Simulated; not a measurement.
Values are calculated unless marked as measured or tabulated.
All-electron atom: the thorium ion Th78+ in [Ne] 3s2. Code: a radial shooting solver on a logarithmic mesh with Libxc functionals. Model: scalar-relativistic Kohn-Sham, SCAN, spin-polarised, spherical densities, finite nucleus; meta-GGA in the generalised Kohn-Sham scheme; Fermi nuclear charge, rms radius 5.7848 fm.

Radial electron density D(r) = 4 pi r^2 rho(r):

```
   r/bohr * D(r) (the largest magnitude, 148, reaches the edge; | marks zero)
0.0006167 |   *
0.0006898 |   *
0.0007654 |    *
0.0008493 |     *
0.0009499 |      *
 0.001054 |       *
  0.00117 |        *
 0.001308 |         *
 0.001452 |           *
 0.001611 |            *
 0.001787 |              *
 0.001999 |                *
 0.002218 |                  *
 0.002461 |                     *
 0.002753 |                       *
 0.003055 |                          *
 0.003389 |                             *
 0.003791 |                                *
 0.004207 |                                  *
 0.004668 |                                     *
 0.005221 |                                        *
 0.005793 |                                          *
 0.006428 |                                            *
  0.00719 |                                             *
 0.007978 |                                              *
 0.008852 |                                              *
 0.009901 |                                              *
  0.01099 |                                             *
  0.01219 |                                           *
  0.01363 |                                         *
  0.01513 |                                       *
  0.01679 |                                      *
  0.01863 |                                     *
  0.02083 |                                     *
  0.02312 |                                      *
  0.02565 |                                        *
  0.02869 |                                            *
  0.03184 |                                               *
  0.03533 |                                                   *
  0.03951 |                                                     *
  0.04384 |                                                      *
  0.04865 |                                                    *
  0.05441 |                                                *
  0.06038 |                                          *
    0.067 |                                  *
  0.07494 |                          *
  0.08315 |                   *
  0.09226 |              *
   0.1032 |           *
   0.1145 |         *
   0.1271 |        *
   0.1421 |       *
   0.1577 |     *
    0.175 |    *
   0.1942 |  *
   0.2172 | *
    0.241 |*
   0.2674 *
   0.2991 *
   0.3318 *
   0.3682 *
   0.4118 *
    0.457 *
```

D(r) has 2 maxima, at r = 0.00864, 0.0428 bohr, and minima at 0.0197 bohr, inside which lie 1.97 electrons.

Time and hardware: the calculation behind this needed 0.16 s of wall time on one thread (processor not recorded).
